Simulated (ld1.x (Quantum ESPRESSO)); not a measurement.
# Configuration tests for palladium (Pd) (TM)

```json
{
  "Element": "palladium (Pd)",
  "Generator": "ld1.x (Quantum ESPRESSO) 7.5",
  "Type": "norm-conserving Troullier–Martins (Kleinman–Bylander form)",
  "Functional": "PBE",
  "Relativity": "fully relativistic",
  "Frozen core": "[Ar] 3d10",
  "Valence charge": "18",
  "Reference configuration": "4s2 4p6 4d10 5s0 5p0",
  "Partial waves": "4p (bound): rc 0.90 bohr; 4d (bound): rc 1.75 bohr; 4f channel at 0.05 Ry: rc 1.65 bohr; 4s (bound): rc 1.35 bohr",
  "Local potential": "the s channel",
  "Core correction": "Bessel-smoothed model core inside 0.90 bohr"
}
```

Open shells are filled in proportion to 2j + 1 (rel_dist='average').

Energies are relative to the spin-unpolarised reference configuration 4s2 4p6 4d10 5s0 5p0; without spin polarisation the order of configurations can differ from experiment.

| valence configuration | charge | ΔE all-electron (eV) | error AE − PS (meV) |
| --- | --- | --- | --- |
| 4s2 4p6 4d9 5s0 5p0 | +1 | 9.119 | +3.3 |
| 4s2 4p6 4d8 5s0 5p0 | +2 | 29.938 | +23 |
| 4s2 4p6 4d7 5s0 5p0 | +3 | 64.296 | +78 |
| 4s2 4p6 4d9 5s1 5p0 | 0 | 1.503 | +603 |
| 4s2 4p5 4d10 5s0 5p0 | +1 | 57.271 | +7.0 |
| 4s2 4p6 4d9.5 5s0 5p0 | +0.5 | 3.236 | +0.6 |
| 4s1 4p6 4d10 5s0 5p0 | +1 | 91.551 | -89 |

Levels in the configuration 4s1 4p6 4d10 5s0 5p0:

```csv
level,all-electron (eV),pseudo (eV)
4s j=1/2,-98.398,-98.571
4p j=1/2,-67.105,-67.132
4p j=3/2,-62.578,-62.599
4d j=3/2,-15.861,-15.821
4d j=5/2,-15.356,-15.317
```

A Bessel basis up to 400 Ry misses an occupied level by 0.03 Ry, so cutoffs and ghosts were not judged.

Cost: the run behind this needed 2.2 s of wall time on one thread (processor not recorded).
